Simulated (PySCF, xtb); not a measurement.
CI3, SMILES I[C+](I)I, charge +1.

Harmonic wavenumbers (cm⁻¹) from GFN2-xTB (xtb) at its own minimum, in rising order: 111, 112, 224, 311, 770, 771.

What does PBE-D3(BJ)/def2-SVP run with PySCF 2.14.0 give at its own minimum? (The exact figures need the calculation; the answer reports its results.)

120, 120, 214, 350, 731, 731. Paired by order, the mean absolute difference is 24 cm⁻¹ and the zero-point energies are 3.3 and 3.2 kcal/mol.
